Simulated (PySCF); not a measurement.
In(H)2(F)(SH2) (FH4InS), SMILES S.[F][InH2] (of its parts, which are bonded in the computed structure), neutral, multiplicity 1.

Geometry: B3LYP-D3(BJ)/def2-SVP. The geometry has at least one imaginary mode, so it is a saddle point at that level. The def2 effective core potentials stand for the cores of In; spin–orbit coupling is left out.

These are TDDFT-CAM-B3LYP/def2-SVPD in PySCF values and carry that method's errors.

Vertical excitations.  State labels are in the subgroup Cs.

```csv
state,symmetry,energy (eV),λ (nm),f,main pairs
S1,A",6.27,198,0.000,HOMO→LUMO 89 %
S2,A",6.60,188,0.000,HOMO−1→LUMO+3 90 %
S3,A',6.93,179,0.226,"HOMO−1→LUMO 67 %, HOMO−1→LUMO+1 24 %"
S4,A",7.22,172,0.019,"HOMO→LUMO+2 58 %, HOMO→LUMO+4 22 %"
S5,A',7.34,169,0.054,"HOMO−1→LUMO+1 49 %, HOMO−1→LUMO 23 %, HOMO−1→LUMO+2 9 %"
S6,A",7.49,166,0.226,"HOMO→LUMO+1 78 %, HOMO→LUMO+2 15 %"
S7,A',7.72,161,0.203,"HOMO−2→LUMO 54 %, HOMO−1→LUMO+2 27 %"
S8,A',7.77,160,0.132,"HOMO−1→LUMO+2 43 %, HOMO−2→LUMO 34 %, HOMO−1→LUMO+1 8 %"
S9,A',7.97,156,0.073,HOMO→LUMO+3 93 %
S10,A",7.99,155,0.011,HOMO−4→LUMO 75 %
T1,A",5.81,213,0,"HOMO→LUMO 60 %, HOMO→LUMO+2 26 %"
T2,A",5.98,207,0,"HOMO→LUMO+2 35 %, HOMO→LUMO 27 %, HOMO→LUMO+4 14 %, HOMO→LUMO+1 9 %"
T3,A",6.14,202,0,HOMO−1→LUMO+3 87 %
T4,A',6.38,194,0,HOMO−1→LUMO 84 %
```
Triplets are in the Tamm–Dancoff approximation, which puts them higher than full response would, so one can lie above its singlet here.
